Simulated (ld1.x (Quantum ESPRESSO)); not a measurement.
# Logarithmic derivatives: rhenium, PAW

- Element: rhenium
- Generator: ld1.x (Quantum ESPRESSO) 7.5
- Type: PAW
- Functional: PBE
- Relativity: scalar-relativistic
- Frozen core: [Kr] 4d10 4f14
- Valence charge: 15
- Reference configuration: 5s2 5p6 5d5 6s1 6p0 (charge +1)
- Partial waves: 5s (bound): rcut 1.85, rcutus 2.15 bohr; 6s (bound): rcut 1.85, rcutus 2.15 bohr; 5p (bound): rcut 1.75, rcutus 2.25 bohr; 6p (bound, empty): rcut 1.75, rcutus 2.25 bohr; 5d (bound): rcut 1.55, rcutus 2.15 bohr; 5d channel at -0.6 Ry: rcut 1.55, rcutus 2.15 bohr
- Local potential: all-electron potential smoothed inside 1.95 bohr (lloc = -1)
- Core correction: Bessel-smoothed model core, default radius (core density twice the valence density)
- Augmentation charge: BESSEL, radius 1.15 bohr

The phase is arctan(r·u′/u) with u = r·R(r), unwrapped; energies in Ry, scanned from -9 to 5 Ry. A pole is an energy at which the radial function vanishes at the test radius. The pseudo phase is shifted by a multiple of π to meet the all-electron one at the reference energy, and phase errors are pseudo minus all-electron; the curves can meet again beyond the range given. Levels narrower than the energy grid can be missing from the lists of poles.

Task: For each channel, where are the poles, and over which energies does the pseudopotential scatter like the atom?

Result:

```
channel  radius (bohr)  reference energy (Ry)  poles, all-electron       poles, pseudo  unbroken range about the reference energy with phases within 0.05 rad  phase error 1 Ry above the reference energy (rad)
      s           2.46                  -0.93          -6.80, 2.22         -6.80, 2.30                                                        the whole range                                             +0.002
      p           2.46                  -0.51          -3.90, 4.16  -3.90, -1.07, 2.25                                                           -0.8 to -0.2                                             -0.476
      d           2.46                  -0.95                -0.24         -0.24, 3.73                                                              below 3.1                                             -0.000
```

The ghost test of this file was not conclusive. Its overlap operator is not positive definite in a basis up to 400 Ry (lowest eigenvalue s -0.0016, p -3.58), so the file is unfit for use: the generalised eigenproblem breaks down once the basis is large enough, and its test numbers describe a broken file.

Phases in the p channel:

```json
{"E (Ry)": "-9.00", "all-electron": "1.421", "pseudo": "4.567"}
{"E (Ry)": "-8.52", "all-electron": "1.416", "pseudo": "4.562"}
{"E (Ry)": "-8.04", "all-electron": "1.410", "pseudo": "4.556"}
{"E (Ry)": "-7.56", "all-electron": "1.403", "pseudo": "4.550"}
{"E (Ry)": "-7.08", "all-electron": "1.395", "pseudo": "4.543"}
{"E (Ry)": "-6.60", "all-electron": "1.385", "pseudo": "4.534"}
{"E (Ry)": "-6.12", "all-electron": "1.373", "pseudo": "4.523"}
{"E (Ry)": "-5.64", "all-electron": "1.356", "pseudo": "4.508"}
{"E (Ry)": "-5.16", "all-electron": "1.331", "pseudo": "4.485"}
{"E (Ry)": "-4.68", "all-electron": "1.275", "pseudo": "4.435"}
{"E (Ry)": "-4.20", "all-electron": "0.679", "pseudo": "3.885"}
{"E (Ry)": "-3.72", "all-electron": "-1.674", "pseudo": "1.478"}
{"E (Ry)": "-3.24", "all-electron": "-1.760", "pseudo": "1.399"}
{"E (Ry)": "-2.76", "all-electron": "-1.805", "pseudo": "1.361"}
{"E (Ry)": "-2.28", "all-electron": "-1.847", "pseudo": "1.328"}
{"E (Ry)": "-1.80", "all-electron": "-1.897", "pseudo": "1.293"}
{"E (Ry)": "-1.32", "all-electron": "-1.968", "pseudo": "1.273"}
{"E (Ry)": "-0.84", "all-electron": "-2.080", "pseudo": "-2.119"}
{"E (Ry)": "-0.36", "all-electron": "-2.288", "pseudo": "-2.295"}
{"E (Ry)": "0.12", "all-electron": "-2.748", "pseudo": "-2.962"}
{"E (Ry)": "0.60", "all-electron": "-3.554", "pseudo": "-4.027"}
{"E (Ry)": "1.08", "all-electron": "-4.116", "pseudo": "-4.440"}
{"E (Ry)": "1.56", "all-electron": "-4.369", "pseudo": "-4.600"}
{"E (Ry)": "2.04", "all-electron": "-4.498", "pseudo": "-4.686"}
{"E (Ry)": "2.52", "all-electron": "-4.576", "pseudo": "-4.742"}
{"E (Ry)": "3.00", "all-electron": "-4.629", "pseudo": "-4.786"}
{"E (Ry)": "3.48", "all-electron": "-4.669", "pseudo": "-4.824"}
{"E (Ry)": "3.96", "all-electron": "-4.701", "pseudo": "-4.860"}
{"E (Ry)": "4.44", "all-electron": "-4.728", "pseudo": "-4.899"}
{"E (Ry)": "4.92", "all-electron": "-4.753", "pseudo": "-4.942"}
```

Cost: the run behind this took 1.7 s on one thread (processor not recorded).
